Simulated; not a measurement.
Reactions of `C=CCB(Cl)Cl`.

Isolated molecules relaxed with PBE0-D4/def2-TZVP; ΔE leaves out vibrations. CCSD(T)/CBS adds triple-zeta CCSD(T) − MP2 to the extrapolated MP2 energy (def2 sets, frozen cores). This one scheme is used for every species. DFT in def2-TZVPP. For Ga, Ge outer-core shells are correlated without core-valence functions, which leaves a few kJ/mol of doubt a bond. Scalar relativity is left out up to krypton. One conformer a species, not always the lowest.

| reaction | HF/CBS(def2) (eV) | MP2/CBS(def2) (eV) | ωB97M-V (eV) | PBE0-D4 (eV) | CCSD(T)/CBS(def2) (eV) |
| --- | --- | --- | --- | --- | --- |
| `C=CCB(Cl)Cl` + `[Cl][GaH2]` → `ClBCl` + `C=C[CH2][GaH][Cl]` | 0.18 | 0.04 | 0.15 | 0.11 | 0.06 |
| `C=CCB(Cl)Cl` + propane → `CC(C)CB(Cl)Cl` + ethylene | 0.13 | 0.03 | 0.03 | 0.09 | 0.02 |
| `C=CCB(Cl)Cl` + silanol → `[SiH3]OB(Cl)Cl` + propene | -1.50 | -1.26 | -1.32 | -1.28 | -1.29 |
| `C=CCB(Cl)Cl` + ethanol → `CCOB(Cl)Cl` + propene | -1.49 | -1.35 | -1.39 | -1.33 | -1.36 |
| `C=CCB(Cl)Cl` + `CCOC=O` → `CCOB(Cl)Cl` + `C=CCC=O` | -0.82 | -0.69 | -0.69 | -0.63 | -0.72 |
| `C=CCB(Cl)Cl` + GeH₄ → `C=C[CH2][GeH3]` + `ClBCl` | 0.21 | 0.20 | 0.26 | 0.26 | 0.20 |
| `C=CCB(Cl)Cl` + `CC#CC(F)(F)F` → `FC(F)(F)B(Cl)Cl` + `C=CCC#CC` | 0.23 | 0.29 | 0.25 | 0.26 | 0.26 |
| `C=CCB(Cl)Cl` + `CCCCO` → `C=COCCCC` + `CB(Cl)Cl` | 0.02 | 0.07 | -0.03 | -0.03 | 0.05 |
| `C=CCB(Cl)Cl` + `C[SiH2]O` → `C=CO[SiH2]C` + `CB(Cl)Cl` | 0.16 | 0.31 | 0.18 | 0.17 | 0.26 |
| `C=CCB(Cl)Cl` + `OC1BC1` → `OB(Cl)Cl` + `C=CCC1BC1` | -1.89 | -1.92 | -1.84 | -1.80 | -1.86 |

Largest T1 diagnostic: 0.014, for `CCOC=O`.

Wall-clock times of runs on species here (4 to 19 atoms): PBE0-D4/def2-TZVPP single point (27 runs), 0.5 to 39 s each on 2 to 4 threads, plus one NVIDIA H100 GPU for 3 of the runs; PBE0-D4/def2-TZVP vibrational analysis (20 runs), 6 s to 3.9 min each on 2 to 4 threads, plus one NVIDIA H100 GPU for one of the runs. They ran on various AMD EPYC, Arm Neoverse and Intel Xeon processors (where recorded). Some hosts and some GPUs were shared, so the times are rough. The program was a development build.
